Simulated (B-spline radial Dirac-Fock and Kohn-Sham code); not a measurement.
# Satellites and hypersatellites of the K lines of Cf³⁺

System: Cf³⁺, configuration [Rn] 5f9.

Calculated with a radial finite-basis atomic code, using Dirac-Fock energy differences between relaxed states, corrected for Breit and QED terms. Each two-hole energy is an average over J within one jj subconfiguration, not an observable level; in light atoms, where LS coupling holds, the j-resolved values are not observed lines, and for a K spectator the Kα1 hypersatellite is nearly forbidden. Correlation and solid-state effects are left out.

Lines without a spectator: Kα2 (K-L2) 109827.3 eV, Kα1 (K-L3) 115029.4 eV, Kβ3 (K-M2) 128580.4 eV, Kβ1 (K-M3) 129808.7 eV. Shifts in eV with one spectator hole (a dash: not computed, or left out as unreliable):

```tsv
spectator hole	Kα2	Kα1	Kβ3	Kβ1
K (1s)	+1576.2	+1807.2	+2076.4	+2132.4
L2 (2p1/2)	+231.6	+346.8	–	+576.7
L3 (2p3/2)	+115.8	+149.0	+330.5	–
M2 (3p1/2)	–	+61.4	+99.6	+120.1
M3 (3p3/2)	+20.45	–	+64.1	+68.9
M4 (3d3/2)	+5.46	+3.85	–	–
M5 (3d5/2)	-1.08	+5.34	–	–
```
